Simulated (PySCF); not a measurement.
An unknown is described by computed data only.

Formula: C2H7NSSi2.

* Rotational structure: rotational constants A, B, C: 1.612, 1.429, 1.118 GHz [GFN2-xTB]
* 13C NMR: chemical shifts (computed TMS as zero) by class: 126.7 (1 C), 1.1 (1 C) ppm [GIAO PBE0/pcSseg-1]
* NMR, other nuclei: isotropic shieldings of nuclei other than C and H, by class: -96 (1 N), 372 (1 Si), 456 (1 Si), 716 (1 S) ppm [GIAO PBE0/pcSseg-1]
* Triplet: lowest triplet excitation (Tamm–Dancoff): 5.15 eV [TDA CAM-B3LYP/def2-SVPD]
* Dipole: 3.67 D [CAM-B3LYP/def2-SVPD]
* Polarisability: 103.9 au [CAM-B3LYP/def2-SVPD]

Gas-phase values; electronic properties from PySCF, density fitting. Levels stand in brackets. Geometry: GFN2-xTB, one conformer, isolated molecule. NMR classes are plain means over equivalent atoms (diastereotopic ones count apart unless rotation or inversion swaps them), as if these changed places fast.

Question: What is the compound? Reason from the data.

Answer: Numbering: `[CH3:1][Si@@:2]([SiH3:3])([SH:4])[C:5]#[N:6]`. Its formula, C2H7NSSi2, gives 2 degrees of unsaturation: 0 rings and 2 π bonds in the structure found. 2 carbons fall into 2 classes; from least to most shielded: cyano carbon [C5] (126.7 ppm), Si-methyl carbon [C1] (1.1 ppm). The other shieldings belong to: -96 ppm, cyano nitrogen [N6]; 372 ppm, four-coordinate silicon [Si2]; 456 ppm, SiH3 silicon [Si3]; 716 ppm, sulfur bonded to Si and H [S4]. The optimised geometry has point group C1 and is an asymmetric top. Structure: `C[Si@@]([SiH3])(S)C#N`. Computed isomers that give other values at the same levels: `C#C[SiH2]S[SiH2]N` (13C chemical shifts (computed TMS as zero) by class: 106.4 (1 C), 86.1 (1 C) ppm); `N#C[SiH2]CS[SiH3]` (13C chemical shifts (computed TMS as zero) by class: 123.0 (1 C), 13.6 (1 C) ppm); `CS[SiH2][SiH2]C#N` (13C chemical shifts (computed TMS as zero) by class: 120.9 (1 C), 18.3 (1 C) ppm). The assignments are read from this structure; whether some other isomer fits the data as well wasn't checked. The mirror image fits equally.

Shape of the structure used: `[CH3:1][Si@@:2]([SiH3:3])([SH:4])[C:5]#[N:6]`: H–S4–Si2–C1 166°.

Wall times with 13 atoms in the input: PBE0/pcSseg-1 NMR shielding (4 runs), 21 to 60 s each; TDDFT CAM-B3LYP/def2-SVPD, 63 s. They ran on one thread of various Arm Neoverse and Intel Xeon processors. This isn't a like-for-like benchmark. The hosts were shared with other jobs.
